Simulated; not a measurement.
`C[AsH]C[SiH3]` → `C[AsH]`• + `[CH2][SiH3]`• at 700 K and 1 bar (homolysis of the As–C bond).

Program: an electronic-structure code. Geometries: PBE0-D4/def2-TZVP. ΔE: electronic, gas phase. CCSD(T)/CBS adds triple-zeta CCSD(T) − MP2 to the extrapolated MP2 energy (def2 sets, frozen cores). No spin–orbit coupling; open shells (•) take unrestricted orbitals. For As outer-core shells are correlated without core-valence functions, which leaves a few kJ/mol of doubt a bond. Scalar relativity is left out up to krypton. Each species was taken in one conformer, which may not be the lowest.

| species | CCSD(T)/CBS energy (Eh) | H − E (kJ/mol) | S (J/(mol·K)) |
| --- | --- | --- | --- |
| `C[AsH]C[SiH3]` | -2605.60300 | 344.3 | 505.9 |
| `C[AsH]`• | -2275.42843 | 154.4 | 333.7 |
| `[CH2][SiH3]`• | -330.06538 | 173.5 | 356.1 |

H − E and S are ideal-gas, rigid-rotor, harmonic terms from PBE0-D4/def2-TZVP, for one conformer and one mirror image of each species, with the whole ground term of open shells counted as degenerate. 1 Eh = 2625.50 kJ/mol, R = 8.31446 J/(mol·K).

Q: By hand: ΔE, ΔH, ΔS and ΔG.

A: ΔE = (-2275.42843) + (-330.06538) − (-2605.60300) = 0.10919 Eh = 286.7 kJ/mol. Δ(H − E) = 154.4 + 173.5 − 344.3 = -16.4, so ΔH = 270.3 kJ/mol. ΔS = 333.7 + 356.1 − 505.9 = 183.9 J/(mol·K). ΔG = 270.3 − 700 × (183.9)/1000 = 141.6 kJ/mol.

Q: By hand: the equilibrium constant, and the temperature at which ΔG would vanish if ΔH and ΔS stayed fixed.

A: log₁₀ K = −ΔG/(RT ln 10) = -10.6. ΔG = 0 at ΔH/ΔS = 1470 K.

The number of gas molecules changes by +1, which sets the sign of ΔS. A doubt of 5 kJ/mol in ΔE shifts log₁₀ K by 0.4 here. Other conformers and mirror images would add mixing entropy, several J/(mol·K) or more a flexible species. Modes under 60 cm⁻¹, often nearly free rotors, make the harmonic entropy too high. These are equilibria of isolated gas molecules and say nothing of rates. Largest T1 diagnostic: 0.012 (customary marks: 0.02 for closed shells, 0.045 for open ones).

Wall times of runs on species here (6 to 13 atoms): PBE0-D4/def2-TZVP relaxation (3 runs), 9.5 to 64 s each; PBE0-D4/def2-TZVP vibrational analysis (3 runs), 43 s to 3.7 min each. They ran on 2 to 4 threads of virtual AMD Turin (where recorded). Some hosts were shared, so the times are rough. The program was a development build.
